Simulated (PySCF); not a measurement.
Species: Pd(AsH3)3(CO), CH9As3OPd (singlet state).
Bonds: Pd1–As2, Pd1–As6, Pd1–As10, Pd1–C14, C14–O15. Hydrogens: H3, H4, H5 on As2; H7, H8, H9 on As6; H11, H12, H13 on As10.

Method: PBE0-D3(BJ)/def2-SVP geometry optimisation, gas phase, def2 core potentials past Kr (PySCF); density fitting, grid level 1; the optimiser is geomeTRIC in internal coordinates, started from a GFN2-xTB structure with every atom displaced at random (about 0.03 Å).

Step 1: E = -189184.6966 eV
```
atom  x, y, z in Å  |  force x, y, z in eV/Å
Pd1    -0.2420   -0.5458   -0.2072   -0.260   0.481   0.077
As2    -0.2246   -0.3213    2.2866    0.120  -0.478   0.070
H3      0.5177   -1.4302    3.0204    0.083   0.023  -0.088
H4     -1.5152   -0.6669    3.0140    0.001   0.284   0.088
H5      0.2890    0.7455    3.2492   -0.213   0.040   0.001
As6     2.1124   -0.2583   -0.9185    0.363  -0.551  -0.098
H7      3.0229   -1.4520   -0.6461   -0.127  -0.004   0.084
H8      3.2650    0.7073   -0.6342   -0.207   0.115  -0.137
H9      2.3409   -0.3832   -2.4179    0.095   0.243   0.023
As10   -1.3064    1.7078   -0.9209   -0.106  -0.002  -0.370
H11    -2.8108    1.7926   -0.6888    0.100   0.152   0.104
H12    -1.4812    1.9143   -2.4211    0.065  -0.145   0.003
H13    -1.0279    3.2042   -0.7473   -0.083  -0.105   0.218
C14    -1.2269   -2.0519   -0.8265    0.214  -0.244   0.040
O15    -1.7457   -3.0382   -1.0976   -0.045   0.192  -0.016
```

Step 2: E = -189184.7542 eV
```
atom  x, y, z in Å  |  force x, y, z in eV/Å
Pd1    -0.2461   -0.5510   -0.2145   -0.078   0.527   0.109
As2    -0.2218   -0.3506    2.2899   -0.250  -0.192   0.517
H3      0.5391   -1.4599    3.0255   -0.135   0.188  -0.054
H4     -1.5249   -0.5597    3.0880    0.260  -0.080  -0.288
H5      0.2067    0.7387    3.2781    0.141  -0.015  -0.199
As6     2.1263   -0.2988   -0.9348    0.177  -0.235  -0.469
H7      3.0235   -1.4930   -0.6489    0.011   0.018  -0.006
H8      3.2416    0.7076   -0.6955   -0.044   0.119   0.188
H9      2.4211   -0.3096   -2.4424   -0.130  -0.060   0.244
As10   -1.3089    1.6895   -0.9395   -0.177   0.039  -0.169
H11    -2.7961    1.8562   -0.6563    0.021  -0.086  -0.008
H12    -1.4818    1.8727   -2.4455    0.016  -0.009   0.112
H13    -1.0601    3.1793   -0.7068    0.148  -0.060   0.040
C14    -1.2107   -2.0624   -0.8354    0.245   0.037   0.101
O15    -1.7407   -3.0351   -1.1178   -0.205  -0.192  -0.117
```

Step 3: E = -189184.7993 eV
```
atom  x, y, z in Å  |  force x, y, z in eV/Å
Pd1    -0.2564   -0.5363   -0.2141   -0.053   0.429   0.082
As2    -0.2214   -0.3508    2.2901   -0.085  -0.151   0.104
H3      0.5470   -1.4432    3.0219   -0.043   0.049   0.015
H4     -1.5177   -0.5846    3.0656    0.128   0.011  -0.078
H5      0.2499    0.7518    3.2347    0.015   0.012  -0.072
As6     2.1217   -0.3057   -0.9367   -0.001  -0.193  -0.168
H7      3.0213   -1.4924   -0.6353    0.038   0.016  -0.007
H8      3.2063    0.7238   -0.6464   -0.039   0.046   0.062
H9      2.4107   -0.3245   -2.4339   -0.010   0.002   0.088
As10   -1.3188    1.6889   -0.9432   -0.059  -0.140  -0.071
H11    -2.8041    1.8468   -0.6595   -0.002  -0.006   0.001
H12    -1.4837    1.8722   -2.4442    0.002   0.033   0.020
H13    -1.0316    3.1659   -0.6943    0.076  -0.014   0.030
C14    -1.2095   -2.0598   -0.8350    0.139  -0.030   0.064
O15    -1.7465   -3.0280   -1.1258   -0.106  -0.064  -0.068
```

Step 4: E = -189184.8263 eV
```
atom  x, y, z in Å  |  force x, y, z in eV/Å
Pd1    -0.2757   -0.5162   -0.2173    0.006   0.268   0.051
As2    -0.2167   -0.3593    2.2829    0.047  -0.048  -0.177
H3      0.5607   -1.4298    3.0246    0.018  -0.030   0.067
H4     -1.4968   -0.5794    3.0648   -0.042   0.008   0.062
H5      0.2761    0.7699    3.1773   -0.005   0.033   0.010
As6     2.1085   -0.3258   -0.9411   -0.156  -0.093   0.077
H7      3.0262   -1.4927   -0.6219    0.059   0.021  -0.012
H8      3.1392    0.7420   -0.5946    0.002  -0.016  -0.010
H9      2.4208   -0.3236   -2.4247    0.060   0.017  -0.051
As10   -1.3326    1.6731   -0.9502    0.037  -0.254  -0.002
H11    -2.8145    1.8396   -0.6593    0.007   0.076   0.003
H12    -1.4870    1.8774   -2.4461   -0.009   0.068  -0.025
H13    -0.9799    3.1276   -0.6655   -0.012   0.009   0.012
C14    -1.2068   -2.0600   -0.8386   -0.022  -0.115   0.009
O15    -1.7543   -3.0188   -1.1464    0.011   0.058  -0.013
```

Task: Estimate the geometry and energy of step 5. (The exact step hangs on the optimiser's Hessian estimate; all steps are aligned on step 4, rigid shifts and turns removed.)

Result: E = -189184.8400 eV, largest force 0.265 eV/Å
```
atom  x, y, z in Å  |  force x, y, z in eV/Å
Pd1    -0.2953   -0.5025   -0.2221    0.051   0.065   0.026
As2    -0.2110   -0.3675    2.2696    0.104  -0.008  -0.243
H3      0.5756   -1.4141    3.0344    0.035  -0.038   0.057
H4     -1.4820   -0.5749    3.0635   -0.078   0.039   0.116
H5      0.3009    0.7928    3.1113   -0.046   0.012   0.053
As6     2.0916   -0.3503   -0.9394   -0.175   0.005   0.128
H7      3.0396   -1.4892   -0.6075    0.050   0.018  -0.005
H8      3.0720    0.7516   -0.5548    0.031  -0.043  -0.027
H9      2.4410   -0.3200   -2.4127    0.062   0.010  -0.083
As10   -1.3414    1.6454   -0.9603    0.012  -0.142   0.055
H11    -2.8109    1.8689   -0.6495   -0.031   0.008  -0.019
H12    -1.4924    1.8915   -2.4499   -0.014   0.078  -0.028
H13    -0.9557    3.0799   -0.6282    0.048   0.027  -0.022
C14    -1.2057   -2.0689   -0.8425   -0.123  -0.130  -0.028
O15    -1.7590   -3.0189   -1.1680    0.073   0.099   0.019
```

The energy changes by -0.0137 eV. The first-order estimate −F·Δx gives -0.0229 eV and the mean of the old and new forces, exact on a quadratic surface, -0.0130 eV. The step makes an angle of 73° with the force vector and moves no atom by more than 0.079 Å.

The cost below is that of the whole optimisation. Time: 10 min wall; peak memory 1.3 GiB. Hardware: Arm Neoverse V1, one thread, no GPU (shared host).
